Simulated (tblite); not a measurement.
Species: C₂H₈O₄Si₂.
SMILES with atom numbers: `[OH:1][Si@@H:2]1[O:3][CH2:4][C@H:5]([O:6][SiH3:7])[O:8]1` (hydrogens: H9 on O1; H10 on Si2; H11, H12 on C4; H13 on C5; H14, H15, H16 on Si7)

The geometry is computed with GFN2-xTB (gas phase).

Question: List the bond lengths, angles and torsions at this level.

Answer: 
```tsv
bond	length (pm)	order
O1–Si2	160.7	single
Si2–O3	163.9	single
O3–C4	139.4	single
C4–C5	155.0	single
C5–O6	137.5	single
O6–Si7	162.6	single
C5–O8	138.2	single
Si2–O8	164.7	single
O1–H9	95.7	single
Si2–H10	144.3	single
C4–H11	109.4	single
C4–H12	109.2	single
C5–H13	110.0	single
Si7–H14, Si7–H15	146.8	single
Si7–H16	145.4	single
```

Bonds in one row agree within 1 pm and their mean is given. Orders are formal, as drawn. A selection of angles:
```tsv
angle	degrees
O1–Si2–O3	113.9
O1–Si2–O8	117.3
O3–Si2–O8	96.0
Si2–O3–C4	111.1
O3–C4–C5	107.8
C4–C5–O6	110.9
C4–C5–O8	107.6
O6–C5–O8	111.8
C5–O6–Si7	128.7
Si2–O8–C5	112.8
H9–O1–Si2	122.5
```

Dihedral angles: O1–Si2–O3–C4 -138° (anticlinal); Si2–O3–C4–C5 22° (synperiplanar); O3–C4–C5–O6 101° (anticlinal); C4–C5–O6–Si7 -82° (synclinal); C4–C5–O8–Si2 11° (synperiplanar); O1–Si2–O8–C5 122° (anticlinal); H9–O1–Si2–O3 51° (synclinal).

Si2 (oxygen-bound silicon) has angles from 96.0° to 117.3°. Of the pairs four or more bonds apart, Si2···Si7 is among the closest relative to their van der Waals radii: 3.75 Å, 89 % of the sum of Bondi's values. The O–Si distances run from 1.607 Å (O1–Si2, drawn single) to 1.647 Å (Si2–O8, drawn single), a spread of 0.040 Å. The 5-membered ring Si2–O3–C4–C5–O8 has internal angles of 96.0° to 112.8°; it is puckered, 0.09 Å rms from its mean plane, widest ring torsion 22°. O6 (silyl ether oxygen) is bent (angle 128.7°). Si7 (oxygen-bound silicon) has angles from 97.0° to 113.9°.

Point group: C1 (no symmetry element, even within 0.4 Å). Its GFN2-xTB frequencies are all real (lowest 49 cm⁻¹). One conformer, not necessarily the lowest (H–O1–Si2–O3 51°, C4–C5–O6–Si7 -82°, O1–Si2–O3–C4 -138°, Si2–O3–C4–C5 22°, O3–C4–C5–O6 101°, C4–C5–O8–Si2 11°).

Wall times with 16 atoms in the input: GFN2-xTB harmonic vibrations run, 1.1 s; GFN2-xTB geometry optimisation, 2.9 s. They ran on one thread of Arm Neoverse N1. This isn't a like-for-like benchmark. The hosts were shared, so the times are rough.
